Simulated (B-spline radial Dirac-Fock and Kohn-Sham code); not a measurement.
**Core and valence levels of Am⁵⁵⁺**

System: Am⁵⁵⁺, configuration 1s2 2s2 2p6 3s2 3p6 3d10 4s2 4p6 4d4; nuclear rms radius 5.9048 fm (A = 243).

Model: relaxed Dirac-Fock hole states (ΔSCF) with Breit and QED corrections and a finite nucleus. Program: an atomic code on a B-spline grid. No correlation. Energies are counted from the vacuum level.

All terms are in eV, carry their sign (relaxation lowers the binding energy) and add up to the binding energy; ⟨r⟩ is the mean radius of the orbital in the initial state.

```
subshell  −ε (Koopmans)  relaxation    Breit  self-energy  vacuum polarisation  binding energy  ⟨r⟩ (bohr)
      1s       128898.6      -70.56  -539.94      -389.43               101.91        128000.6       0.013
      2s        26980.8      -28.87   -69.66       -65.19                16.53         26833.6       0.054
   2p1/2        26128.1      -34.57  -113.65        -6.79                 2.18         25975.3       0.043
   2p3/2        21624.5      -28.28   -59.86        -6.08                -0.48         21529.8       0.054
      3s         9090.4       -7.62   -15.27       -15.72                 3.99          9055.7       0.138
   3p1/2         8710.5       -8.73   -24.68        -2.08                 0.59          8675.6       0.130
   3p3/2         7624.2       -6.87   -12.61        -1.73                -0.15          7602.8       0.148
   3d3/2         7041.5       -9.15   -11.07         0.93                -0.17          7022.1       0.127
   3d5/2         6825.5       -8.41    -7.58         0.39                -0.16          6809.8       0.133
      4s         4193.4       -1.19    -4.93        -5.08                 1.29          4183.5       0.281
   4p1/2         4013.8       -1.34    -7.76        -0.66                 0.20          4004.3       0.276
   4p3/2         3659.2       -1.05    -3.90        -0.57                -0.05          3653.7       0.303
      4d         3363.6       -1.15    -2.56         0.18                -0.05          3360.0       0.297
```

For the deepest level, K (1s), the Breit terms make up -0.422 % of the binding energy, QED -0.225 % and orbital relaxation -0.055 %.

Going to the tabulated ground configuration of the next ion removes an electron from N4,5 (4d), computed at 3360.0 eV. NIST lists 3402 ± 5 eV as the ionisation energy of this species (theoretical), +42.04 eV from the computed value. Where a p, d or f shell is open in either ion the computed value averages over both j values and all terms, while the table refers to the lowest levels; that difference holds spin-orbit splitting (largest in heavy or highly charged ions), term energies where several electrons share open shells, and correlation, and it can reach 10 % or more.
